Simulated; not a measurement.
Start from `CC[CH2][SnH3]` and change one atom or group to get `CCCCS`.

PBE0-D4/def2-TZVP geometries, multiplicity 1. Each molecule was computed in one conformer, which needn't be the lowest.

Elements past krypton have def2 core potentials.

```json
{"property": "HOMO energy (PBE/def2-TZVPP) / eV", "`CC[CH2][SnH3]`": "-6.68"}
{"property": "size of the dipole moment (B3LYP/def2-TZVPP) / D", "`CC[CH2][SnH3]`": "1.00"}
{"property": "LUMO energy (B3LYP/def2-TZVPP) / eV", "`CC[CH2][SnH3]`": "0.09"}
{"property": "LUMO energy (PBE0/def2-TZVPP) / eV", "`CC[CH2][SnH3]`": "0.35"}
{"property": "size of the dipole moment (ωB97M-V/def2-TZVPP) / D", "`CC[CH2][SnH3]`": "0.91"}
{"property": "HOMO–LUMO gap (ωB97M-V/def2-TZVPP) / eV", "`CC[CH2][SnH3]`": "11.59"}
```

Give the same properties after the change, and the shifts. (An estimate is asked.)

The program gave:
```tsv
property	`CCCCS`	shift
HOMO energy (PBE/def2-TZVPP) / eV	-5.46	1.22
size of the dipole moment (B3LYP/def2-TZVPP) / D	1.73	0.73
LUMO energy (B3LYP/def2-TZVPP) / eV	0.24	0.15
LUMO energy (PBE0/def2-TZVPP) / eV	0.54	0.19
size of the dipole moment (ωB97M-V/def2-TZVPP) / D	1.71	0.80
HOMO–LUMO gap (ωB97M-V/def2-TZVPP) / eV	11.18	-0.41
```

With PBE0 the HOMO rises by 1.11 eV and the LUMO rises by 0.19 eV, so the gap narrows by about 0.92 eV. PBE moves the HOMO by 1.22 eV and ωB97M-V by 1.01 eV. Dipoles are sizes alone; their direction can turn.

B3LYP here is the variant with VWN-RPA as its local correlation; programs differ in this.

Positive LUMOs are unbound, so they and the gaps depend on the basis.

Wall-clock times of runs on species here (14 to 15 atoms): PBE0-D4/def2-TZVPP single point (2 runs), 3.6 to 4.6 s each; B97M-V/def2-TZVPP single point, 15 s; wB97M-V/def2-TZVPP single point (2 runs), 14 to 18 s each; PBE0-D4/def2-TZVP relaxation (2 runs), 22 to 26 s each; PBE0-D4/def2-TZVP vibrational analysis, 4.7 min. They ran on 4 threads of Arm Neoverse V1. The hosts were shared, so the times are rough. The program was a development build.
